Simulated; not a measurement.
The cation of C2H5FGa2 (`C=[C]([GaH2])[GaH][F]`) at the neutral geometry.

```yaml
crystal:
  periodic: [false, false, false]
  atoms:
    - {symbol: C, position_ang: [-0.811922, 0.185486, 1.180832]}
    - {symbol: C, position_ang: [-0.044054, -0.024994, 0.098807]}
    - {symbol: Ga, position_ang: [0.981579, -1.690753, 0.024307]}
    - {symbol: Ga, position_ang: [-0.070436, 1.377953, -1.246068]}
    - {symbol: F, position_ang: [-1.133265, 2.717946, -0.788647]}
    - {symbol: H, position_ang: [-0.873868, -0.535445, 1.998575]}
    - {symbol: H, position_ang: [-1.417651, 1.083139, 1.309527]}
    - {symbol: H, position_ang: [1.905824, -2.021407, -1.200673]}
    - {symbol: H, position_ang: [0.833528, -2.671064, 1.244424]}
    - {symbol: H, position_ang: [0.630286, 1.579149, -2.621083]}
basis:
  gaussian: {orbitals: def2-TZVPP}
total_charge: 1
magnetization: {spin_polarized: true, initial_magnetization: 1}
hamiltonian: {xc: {name: B2PLYP}}
```

```sh
$ dft run in.yaml --threads 2 --pin off --events-out ev --progress --plain --max-ram 32768MiB --backend cpu
```

Shortened log:

```
Functional definition: B2PLYP
1612 factors; integrals over basis functions are off by at most 1.1e-3 eV
mean field evaluation 1: about -109571.1715 eV, gradient 6.2e1 eV
mean field evaluation 2: about -109571.2799 eV, gradient 6.2e1 eV
mean field evaluation 4: about -109585.2088 eV, gradient 1.9e1 eV
mean field evaluation 8: about -109587.8293 eV, gradient 3.5e0 eV
mean field evaluation 16: about -109588.6011 eV, gradient 4.4e-1 eV
mean field evaluation 32: about -109588.6067 eV, gradient 3.8e-4 eV
mean field -109588.60673062 eV, -4027.3070155246 hartree, gradient 7.7e-6 eV, S^2 0.768206; 4 other end points of the search recorded, 0 dependent functions left out
21 core orbitals not correlated: weight in the atoms' cores, before any rotation towards them, 1.000 or more for the frozen orbitals, at most 0.000 for the correlated occupied ones
reference -109588.60691158 eV, -4027.3070221749 hartree; 23, 22 occupied and 215, 216 virtual orbitals, 1612 factors
second order -33.35528776 eV of doubles, -0.00000000 eV of singles
Total energy: -109597.61283928 eV, -4027.6379839133 hartree
```

It took 57 s on 2 threads of an AMD EPYC 7R13 on a shared host, with 1.5 GiB of host memory at the peak.
